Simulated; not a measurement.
(MeCd-mu-OMe)2 (C4H12Cd2O2). Charge 0, multiplicity 1. Geometry PBE-D4/def2-SVP, basis def2-TZVP.

Cartesian coordinates in Å:
```
C 0.414 2.111 3.197
C -1.391 2.056 -1.143
C -0.332 -2.075 -3.231
C 1.299 -2.097 1.181
Cd 0.234 0.940 1.430
Cd -0.127 -0.897 -1.472
O -0.559 1.057 -0.608
O 0.755 -0.976 0.531
H 1.236 1.726 3.831
H -0.532 2.068 3.771
H 0.624 3.165 2.932
H -1.143 3.064 -0.732
H -1.290 2.131 -2.252
H -2.475 1.880 -0.930
H -1.240 -2.704 -3.154
H 0.550 -2.733 -3.352
H -0.423 -1.422 -4.120
H 2.077 -1.808 1.928
H 1.793 -2.792 0.462
H 0.531 -2.696 1.731
```

| run | HOMO (eV) | LUMO (eV) |
| --- | --- | --- |
| A | -5.43 | -1.43 |
| B | -5.53 | -1.49 |
| C | -5.84 | -1.21 |
| D | -6.42 | -0.92 |
| E | -9.26 | 1.21 |
| F | -7.00 | -0.65 |

In the def2 sets Cd takes a core potential; there is no spin–orbit coupling. Another isomer (singlet) lies 0.81 eV lower at PBE0-D4/def2-TZVP; other spin states weren't run for this one.

Q: The runs used BLYP, PBE, PBE0, r2SCAN, r2SCANh, ωB97X-V. Estimate which is which.

A: A BLYP (0 % exact exchange); B PBE (0 % exact exchange); C r2SCAN (0 % exact exchange); D r2SCANh (10 % exact exchange); E ωB97X-V (range-separated); F PBE0 (25 % exact exchange). Exact exchange lowers occupied and raises empty levels; among semilocal functionals meta-GGAs tend to open the gap a little, and such runs are hard to tell apart. The gap grows from 4.00 eV (BLYP) to 10.47 eV (ωB97X-V).

Timing: 6 timed runs behind this (inputs of 20 atoms) took 7 to 31 s of wall time each (median 14 s), on 4 threads of Arm Neoverse V1. Among them: PBE-D4/def2-TZVP single point, 8 s; PBE0-D4/def2-TZVP single point, 14 s; wB97X-V/def2-TZVP single point, 31 s. This isn't a like-for-like benchmark. The hosts were shared with other jobs. The program was a development build.
